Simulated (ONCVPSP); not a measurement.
Plane-wave convergence, ONCV potential for sulfur (S)

* Element: sulfur (S)
* Generator: ONCVPSP 4.0.1
* Type: optimised norm-conserving Vanderbilt (ONCV)
* Functional: PBE
* Relativity: scalar-relativistic
* Frozen core: [Ne]
* Valence charge: 6
* Reference configuration: 3s2 3p3 (charge +1)
* Partial waves: 3s: rc 1.35 bohr, ncon 3, nbas 6, qcut 6.1 1/bohr, 2 projectors, debl 3.4 Ha; 3p: rc 1.50 bohr, ncon 4, nbas 8, qcut 5.2 1/bohr, 2 projectors, debl 2.8 Ha
* Local potential: polynomial inside 1.00 bohr (lpopt 5, dvloc0 3 Ha)
* Core correction: Teter function, fcfact 3.25, rcfact 1.1

Q: For each optimised wave give the share of its norm inside rc, the residual kinetic energy above qcut (Ha) and the cutoffs (Ha) for errors of 10, 1, 0.1 and 0.01 mHa per electron.

A:

| wave | norm inside rc | residual KE | 10 mHa | 1 mHa | 0.1 mHa | 0.01 mHa |
| --- | --- | --- | --- | --- | --- | --- |
| 3s | 0.348 | 2.8e-05 | 10.0 | 13.8 | 16.8 | 25.5 |
| s projector 2 | 0.074 | 1.6e-04 | 11.2 | 14.9 | 33.6 | 90.3 |
| 3p | 0.332 | 2.2e-04 | 4.2 | 7.0 | 17.8 | 75.4 |
| p projector 2 | 0.092 | 5.1e-04 | 6.4 | 10.9 | 54.7 | 118.3 |

The occupied waves need 14 Ha and 18 Ha for 1 and 0.1 mHa.

The ONCVPSP run behind this took 1.8 s of wall time on one thread (processor not recorded).
